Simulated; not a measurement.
Question: The mean radii <r> (bohr) of the occupied orbitals of an atom or ion are listed with their occupations. Calculated with a radial shooting solver on a logarithmic mesh with Libxc functionals: non-relativistic Kohn-Sham, LDA (Slater exchange, Perdew-Wang correlation), spin-unpolarised, spherical densities, point nucleus.

| orbital | occ. | <r> |
|---|---|---|
| 1s | 2 | 0.01482 |
| 2s | 2 | 0.06175 |
| 2p | 6 | 0.05200 |
| 3s | 2 | 0.1521 |
| 3p | 6 | 0.1438 |
| 3d | 10 | 0.1240 |
| 4s | 2 | 0.3128 |
| 4p | 6 | 0.3096 |
| 4d | 10 | 0.3001 |
| 4f | 13 | 0.2765 |

Name the element and its charge.

Answer: Z = 102, nobelium, charge +43: No43+ in [Kr] 4d10 4f13. The 1s radius gives Z: for a bare nucleus <r> = 1.5/Z, 0.01471 bohr for Z = 102, and screening makes it slightly larger (0.01482 here). The occupations add up to 59, and the charge is Z minus that.

Run time: the calculation behind this took 0.08 s (wall time) on one thread (processor not recorded).
